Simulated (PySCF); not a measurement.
# What settings do to a single point of [Er(C6H6)2]3+

The sound run of [Er(C6H6)2]3+ (singlet in the valence; each metal's 4f electrons, 11 of them, lie in its core potential, out of spins and levels) uses PySCF 2.14.0, RKS BP86, Er lcecp-1-SVP with ECP57, C def2-SVP, H def2-SVP; non-relativistic Hamiltonian with scalar-relativistic core potentials where named; density fitting; no spin-orbit coupling, grid (50, 194), threshold 1e-8 Eh and 55 cycles, at the relaxed geometry:

```xyz
25

Er    0.0897    0.5847    0.0001
C     1.3503    0.2132    2.4246
C     0.3355    1.1775    2.6880
C    -1.0350    0.8345    2.5099
C    -1.3911   -0.4708    2.0664
C    -0.3764   -1.4346    1.8044
C     0.9950   -1.0913    1.9799
H     2.4122    0.4660    2.6061
H     0.6096    2.1773    3.0751
H    -1.8248    1.5693    2.7569
H    -2.4573   -0.7503    1.9765
H    -0.6553   -2.4651    1.5200
H     1.7811   -1.8532    1.8252
C     1.3571   -0.4910   -2.1966
C     0.3585   -1.4384   -1.8365
C    -1.0188   -1.0746   -1.8844
C    -1.3948    0.2348   -2.2948
C    -0.3951    1.1837   -2.6547
C     0.9805    0.8204   -2.6058
H     2.4232   -0.7860   -2.2049
H     0.6490   -2.4722   -1.5761
H    -1.7980   -1.8253   -1.6589
H    -2.4649    0.5032   -2.3773
H    -0.6894    2.1877   -3.0153
H     1.7547    1.5427   -2.9276
```

There Er1 has a Mulliken charge of 1.11 e and the dipole about the centre of mass is 0.33 D. Each run below changes one thing and starts from free metal ions and neutral atoms unless it says otherwise; with 55 cycles, smearing, a level shift and second-order steps follow where DIIS fails, and their cycles count. Energy shifts count from the sound run. On f atoms grids over 110 angular points are at least (60, 302).

| change | outcome | cycles | energy shift (eV) | largest force component (eV/Å) | charge on Er1 (e) | dipole about the centre of mass (D) |
| --- | --- | --- | --- | --- | --- | --- |
| H8 put 0.5 Å from Er1, limit 72 cycles | not converged | 33 | – | – | – | – |
| cycle limit 5 | not converged | 5 | – | – | – | – |

Q: One further run converged with energy shift (eV) 0.0107, largest force component (eV/Å) 0.09, charge on Er1 (e) 1.10, dipole about the centre of mass (D) 0.32. Which change was it?
A. grid (30, 86)
B. all coordinates × 1.05
C. start from a density of up to 30 smeared cycles (not counted)

A: A.

Q: And the other changes listed?

A: 
```json
{"change": "start from a density of up to 30 smeared cycles (not counted)", "outcome": "converged", "cycles": "9", "energy shift (eV)": "0.0000", "largest force component (eV/Å)": "0.00", "charge on Er1 (e)": "1.11", "dipole about the centre of mass (D)": "0.33"}
{"change": "all coordinates × 1.05", "outcome": "converged", "cycles": "12", "energy shift (eV)": "1.88", "largest force component (eV/Å)": "1.53", "charge on Er1 (e)": "1.15", "dipole about the centre of mass (D)": "0.35"}
```

Forces carry noise of the integration grid, about 0.01 to 0.03 eV/Å.

No frequency check is given that shows the relaxed geometry to be a minimum, and it was reached by following one of several unstable modes of a saddle point. An lcecp potential fixes the number of 4f electrons, so in runs with it no electron can move into or out of that shell.

Run times: 7 timed runs behind this (inputs of 25 atoms; 2 unconverged or failed) lasted 6.5 s to 8.3 min of wall time each (median 30 s), on 8 threads of Arm Neoverse V1. The hosts were shared, so the times are rough.
